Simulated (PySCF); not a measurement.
All values below come from PySCF with PBE-D3(BJ)/def2-TZVP // B3LYP-D3(BJ)/def2-SVP. Isolated molecules, 0 K electronic values unless said otherwise. Excitations are Tamm–Dancoff values on a coarser integration grid. The basis has no diffuse functions, so Rydberg states are missing or too high.

Reference species: [Al(F)3(NH3)] (neutral, multiplicity 1).

dipole moment: 6.23 D
HOMO: -8.26 eV
S1–T1 gap (TDA): 0.04 eV

Changed species: [Al(F)3(CH3CN)] (adduct with CH3CN; the reference has adduct with NH3).

Problem. Predict the effect on the dipole moment, HOMO and S1–T1 gap (TDA).

Solution. the dipole moment rises by 3.44 D, to 9.67 D; the HOMO increases by 0.33 eV, to -7.93 eV; the S1–T1 gap (TDA) is nearly the same.
